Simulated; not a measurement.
Start from `CB/C=C/[SiH3]` and change one atom or group to get `N/C=C/[SiH3]`.

PBE0-D4/def2-TZVP geometries, multiplicity 1. Each molecule was computed in one conformer, which needn't be the lowest.

```tsv
property	`CB/C=C/[SiH3]`
size of the dipole moment (PBE/def2-TZVPP) / D	0.61
LUMO energy (B3LYP/def2-TZVPP) / eV	-2.21
HOMO energy (PBE/def2-TZVPP) / eV	-7.10
size of the dipole moment (B3LYP/def2-TZVPP) / D	0.55
HOMO–LUMO gap (PBE0/def2-TZVPP) / eV	6.16
size of the dipole moment (ωB97M-V/def2-TZVPP) / D	0.57
```

What does the change do to each property? (Estimate.)

The program gave:
| property | `N/C=C/[SiH3]` | shift |
| --- | --- | --- |
| size of the dipole moment (PBE/def2-TZVPP) / D | 3.19 | 2.58 |
| LUMO energy (B3LYP/def2-TZVPP) / eV | 0.23 | 2.44 |
| HOMO energy (PBE/def2-TZVPP) / eV | -5.13 | 1.97 |
| size of the dipole moment (B3LYP/def2-TZVPP) / D | 3.08 | 2.53 |
| HOMO–LUMO gap (PBE0/def2-TZVPP) / eV | 6.70 | 0.54 |
| size of the dipole moment (ωB97M-V/def2-TZVPP) / D | 3.06 | 2.49 |

With PBE0 the HOMO rises by 1.95 eV and the LUMO rises by 2.49 eV, so the gap widens by about 0.54 eV. PBE moves the HOMO by 1.97 eV and ωB97M-V by 1.98 eV. Dipoles are sizes alone; their direction can turn.

B3LYP here is the variant with VWN-RPA as its local correlation; programs differ in this.

Positive LUMOs are unbound, so they and the gaps depend on the basis.

Wall-clock times of runs on species here (11 to 14 atoms): PBE0-D4/def2-TZVPP single point (2 runs), 2.9 to 6 s each on 2 to 4 threads; B97M-V/def2-TZVPP single point, 10 s on 2 threads; PBE0-D4/def2-TZVP relaxation (2 runs), 24 to 59 s each on 2 to 4 threads; PBE0-D4/def2-TZVP vibrational analysis, 2.4 min on 2 threads. They ran on Arm Neoverse V1 or Arm Neoverse V2. The hosts were shared with other jobs. The program was a development build.
